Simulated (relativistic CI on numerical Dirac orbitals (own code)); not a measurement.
# Forbidden transitions in Hs XLI

These numbers are calculated, not measured: Dirac-Coulomb-Breit CI, KLI orbitals optimised for each configuration, model QED, unscaled Slater integrals (own radial code, finite nucleus).

Configurations in the expansion (outside the closed core [Kr] 4d10): 4f14 5s2 5p6, 4f14 5s2 5p5 5d, 4f14 5s2 5p5 5f, 4f14 5s 5p6 5d, 4f14 5s2 5p5 5g, 4f14 5s 5p6 5f, 4f14 5s2 5p5 6s, 4f14 5s 5p6 5g, 4f14 5s2 5p5 6p, 4f14 5s2 5p5 6d, 4f14 5s 5p6 6s, 4f13 5s2 5p6 5d, 4f14 5s2 5p5 6f, 4f14 5s 5p6 6p, 4f14 5p6 5d 5f, 4f14 5p6 5d2, 4f14 5p5 5d3, 4f14 5p5 5d2 5f, 4f14 5p5 5d2 5g, 4f14 5p5 5d2 6s, 4f14 5p6 5f2, 4f14 5p5 5d 5f2, 4f14 5p5 5f3, 4f14 5p5 5f2 5g, 4f14 5p5 5f2 6s, 4f14 5p6 5g2, 4f14 5p5 5d 5g2, 4f14 5p5 5f 5g2, 4f14 5p5 5g3, 4f14 5p5 5g2 6s. Double excitations out of closed p, d and f shells are left out; levels of such configurations are missing from the list, as are those of other unlisted configurations, and high levels can miss mixing partners. These lack a partner that the ground configuration has and come out too high: 4f14 5s2 5p5 6p, 4f14 5s2 5p5 6d, 4f13 5s2 5p6 5d, 4f14 5s2 5p5 6f.

```
λ vac (Å)                      Lower                       Upper  Type   A (s⁻¹)  log gf
   20.831  4f14 5s2 5p5 5d 3P°_1 [3]  4f13 5s2 5p6 5d 3F°_3 [64]    E2  1.28e+08   -4.23
   20.864  4f14 5s2 5p5 5d 3F°_4 [6]  4f13 5s2 5p6 5d 3H°_6 [71]    E2  2.74e+08   -3.63
   20.896  4f14 5s2 5p5 5d 3D°_2 [5]  4f13 5s2 5p6 5d 3G°_4 [65]    E2  1.85e+08   -3.96
   20.957  4f14 5s2 5p5 5d 3D°_3 [8]  4f13 5s2 5p6 5d 3G°_5 [75]    E2  1.62e+08   -3.93
   20.964  4f14 5s2 5p5 5d 3F°_3 [4]  4f13 5s2 5p6 5d 3H°_5 [63]    E2  2.60e+08   -3.72
   24.380   4f14 5s 5p6 5d 3D_1 [24]     4f14 5p6 5d2 3P_1 [114]    E2  1.48e+09   -3.40
   24.418   4f14 5s 5p6 5d 3D_3 [26]     4f14 5p6 5d2 3F_4 [120]    E2  1.99e+09   -2.80
   24.433   4f14 5s 5p6 5d 3D_1 [24]     4f14 5p6 5d2 3P_2 [113]    E2  1.03e+09   -3.34
   24.447   4f14 5s 5p6 5d 3D_2 [25]     4f14 5p6 5d2 1G_4 [115]    E2  1.53e+09   -2.91
   24.528   4f14 5s 5p6 5d 3D_2 [25]     4f14 5p6 5d2 3P_2 [113]    E2  5.13e+08   -3.64
   24.589   4f14 5s 5p6 5d 1D_2 [27]     4f14 5p6 5d2 1D_2 [121]    E2  2.57e+09   -2.93
   24.591   4f14 5s 5p6 5d 3D_1 [24]     4f14 5p6 5d2 3F_3 [112]    E2  6.30e+08   -3.40
   24.688   4f14 5s 5p6 5d 3D_2 [25]     4f14 5p6 5d2 3F_3 [112]    E2  1.08e+09   -3.16
   24.715   4f14 5s 5p6 5d 1D_2 [27]     4f14 5p6 5d2 3F_4 [120]    E2  1.31e+09   -2.97
   26.013   4f14 5s 5p6 5d 3D_3 [26]     4f14 5p6 5d2 3P_1 [114]    E2  1.12e+09   -3.47
   26.073   4f14 5s 5p6 5d 3D_3 [26]     4f14 5p6 5d2 3P_2 [113]    E2  9.19e+08   -3.33
   26.254   4f14 5s 5p6 5d 3D_3 [26]     4f14 5p6 5d2 3F_3 [112]    E2  6.83e+08   -3.31
   26.297   4f14 5s 5p6 5d 3D_1 [24]     4f14 5p6 5d2 3F_2 [110]    E2  7.47e+08   -3.41
   26.408   4f14 5s 5p6 5d 3D_2 [25]     4f14 5p6 5d2 3F_2 [110]    E2  1.50e+09   -3.11
   44.702  4f14 5s2 5p5 5d 3F°_4 [6]  4f14 5s2 5p5 6s 3P°_2 [22]    E2  2.14e+08   -3.49
```

Terms are leading LS components. Brackets give the number of a level in order of energy, since labels repeat. The list gives strong lines, with weight on those to low levels, among the lowest 400 of 5922 levels, so that lines to higher ones, which can be the strongest, are missing. Levels whose partners in the same complex of configurations lie outside the list can be far off, and so can their lines. Rates are taken at the computed energies, electric ones in the length gauge.

At this charge energies of transitions that change n are usually good to better than 1 %, and those within a shell (Δn = 0) to a few per cent.

LS names give the leading component of a level, which can be under half, so a name can repeat, a term be missing and a line seem to break the LS rules.

Timing: the run behind this took 4.9 s of wall time on one thread of Intel Xeon 6975P-C (Granite Rapids). The host was shared with other jobs, which can slow a run.
